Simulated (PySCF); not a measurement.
## Optical rotation: `CC=C=C(F)N(C)C`, C$_{6}$H$_{10}$FN

Geometry:
```tsv
atom	x (Å)	y (Å)	z (Å)
C1	3.023	-0.442	-0.633
C2	2.083	0.653	-0.225
C3	0.947	0.492	0.412
C4	-0.178	0.189	1.031
F5	-0.255	0.247	2.370
N6	-1.367	-0.219	0.460
C7	-1.331	-0.497	-0.951
C8	-2.578	0.410	0.939
H9	3.162	-0.446	-1.728
H10	2.654	-1.428	-0.321
H11	4.020	-0.283	-0.190
H12	2.398	1.674	-0.493
H13	-2.258	-1.013	-1.242
H14	-0.478	-1.151	-1.180
H15	-1.233	0.419	-1.570
H16	-2.527	0.533	2.027
H17	-2.750	1.405	0.480
H18	-3.441	-0.231	0.707
```

Level of theory: TDDFT CAM-B3LYP/aug-cc-pVDZ circular dichroism and optical rotation, one conformer, gas phase in PySCF. Geometry: PBE0-D3(BJ)/def2-SVP.

No stereocentre is labelled: unless the shape is locked (an allene, a helicene, a hindered biaryl), the mirror image is equally populated and a measured rotation or CD is zero.

**Question.** What is the specific rotation at 633, 589.3, 546, 436, 405, 365, 355 nm?

**Answer.** [α] in deg dm⁻¹ (g/mL)⁻¹:
| λ (nm) | origin-invariant length gauge | modified velocity gauge | length gauge (centre of mass) | isotropic polarisability (au) |
| --- | --- | --- | --- | --- |
| 633 | -226.5 | -208.9 | -226.8 | 95.7 |
| 589.3 | -254.4 | -233.5 | -254.8 | 96.2 |
| 546 | -283.9 | -258.6 | -284.4 | 96.9 |
| 436 | -299.4 | -252.0 | -300.3 | 100.1 |
| 405 | -207.2 | -146.9 | -208.3 | 101.6 |
| 365 | +267.7 | +356.7 | +266.1 | 104.4 |
| 355 | +556.6 | +657.1 | +554.9 | 105.3 |

**Question.** And for the mirror image at 589.3 nm?

**Answer.** +254.4 deg dm⁻¹ (g/mL)⁻¹ (origin-invariant length gauge): the same size and the opposite sign.

**Question.** What is the molar rotation [Φ] = [α]·M/100 of the geometry above at 589.3 nm?

**Answer.** With M = 115.15 g/mol, -293.0 deg cm² dmol⁻¹ (origin-invariant length gauge).

The first excitation lies at 4.32 eV (287 nm) with R = +30.3 × 10⁻⁴⁰ esu² cm² (velocity form).

Run time: the PySCF run behind this (18 atoms in its input) needed 1.9 min of wall time on one thread of Intel Xeon Platinum 8488C, with a peak memory of 1.2 GiB. The host was shared with other jobs.
